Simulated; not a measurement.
The actinium ion Ac25+, 64 electrons, occupied as [Kr] 4d10 4f14 5s2 5p1 5d1 (not the ground configuration). Calculated with a radial shooting solver on a logarithmic mesh with Libxc functionals: Dirac Kohn-Sham, PBEsol, spin-unpolarised, spherical densities, point nucleus; open shells are shared between the two j in proportion to 2j + 1.

Radial electron density D(r) = 4 pi r^2 rho(r):

r (bohr),D(r) (e/bohr)
0.002442,58.40
0.003179,76.44
0.00414,96.21
0.005434,115.7
0.007075,130.0
0.009213,135.6
0.012,131.4
0.01562,122.3
0.0205,119.4
0.0267,133.5
0.03477,158.4
0.04527,170.1
0.05942,152.9
0.07737,135.8
0.1007,150.7
0.1312,161.8
0.1722,124.5
0.2242,98.03
0.292,111.6
0.3802,96.61
0.499,48.99
0.6498,19.81
0.8461,7.204
1.102,1.488
1.446,0.1057
1.883,0.002169

D(r) has 4 maxima, at r = 0.00936, 0.0442, 0.124, 0.309 bohr, and minima at 0.0189, 0.0786, 0.224 bohr, inside which lie 2.05, 10.98, 30.47 electrons.

Time and hardware: the run behind this took 0.22 s of wall time on one thread (processor not recorded).
